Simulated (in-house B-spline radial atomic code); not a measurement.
Po⁺. Computed with a B-spline radial atomic code. Model: all-electron spherical atom, spin shells full or empty, radial basis limit, no spin-orbit coupling, Breit or QED, empty-state partial waves extrapolated as (l+1/2)^-4, RPA, G0W0 and static COHSEX of the highest shell as one setting changes (uncorrelated shells keep exact exchange).

Empty levels are discrete states of a finite basis, so the steps are uneven.

Without the two-electron picture change, core correlation of heavy ions comes too large.

Given: element Po; charge 1; filled core Xe; hamiltonian one-electron scalar X2C; mean-field start PBE0; highest l of empty states 9; nuclear rms radius 5.5628 fm; lowest nl shells left uncorrelated 11; highest mean-field shell 6p up; box radius 23.78 bohr.

Shell: 4f 7 7, 5d 5 5, 6s 1 1, 6p 3 0 (electrons up and down).

| highest empty level kept (hartree) | RPA correlation energy (hartree) | G0W0 level (eV) | G0W0 minus most complete (meV) | COHSEX level (eV) | linearised minus solved G0W0 (meV) |
| --- | --- | --- | --- | --- | --- |
| 1.33 | -0.31919 | -17.572 | 618.5 | -18.285 | -10.4 |
| 2.67 | -0.49925 | -17.788 | 402.7 | -18.771 | -12.1 |
| 4.67 | -0.67079 | -17.951 | 239.3 | -19.145 | -13.7 |
| 8 | -0.82451 | -18.054 | 137 | -19.388 | -14.8 |
| 13.33 | -0.97623 | -18.131 | 59.7 | -19.586 | -15.7 |
| 24 | -1.0572 | -18.163 | 27.5 | -19.675 | -16.1 |
| 40 | -1.1153 | -18.179 | 12 | -19.723 | -16.2 |
| 80 | -1.1497 | -18.187 | 3.1 | -19.75 | -16.3 |
| 160 | ? | ? | ? | ? | ? |
| 333.33 | -1.1568 | -18.19 | 0.3 | -19.76 | -16.4 |
| 800 | ? | ? | ? | ? | ? |
| 2666.7 | -1.1574 | -18.191 | 0 | -19.761 | -16.4 |

**Question.** What follows for highest empty level kept = 160?

**Answer.** RPA correlation energy -1.1552 hartree; G0W0 level -18.19 eV; G0W0 minus most complete 0.9 meV; COHSEX level -19.757 eV; linearised minus solved G0W0 -16.4 meV.

**Question.** What follows for highest empty level kept = 800?

**Answer.** RPA correlation energy -1.1573 hartree; G0W0 level -18.191 eV; G0W0 minus most complete 0.1 meV; COHSEX level -19.761 eV; linearised minus solved G0W0 -16.4 meV.

Cost: 12 timed runs behind this took 1.6 to 2.1 s of wall time each (median 1.9 s), on one thread of Arm Neoverse V1. The hosts were shared with other jobs, which can slow a run.
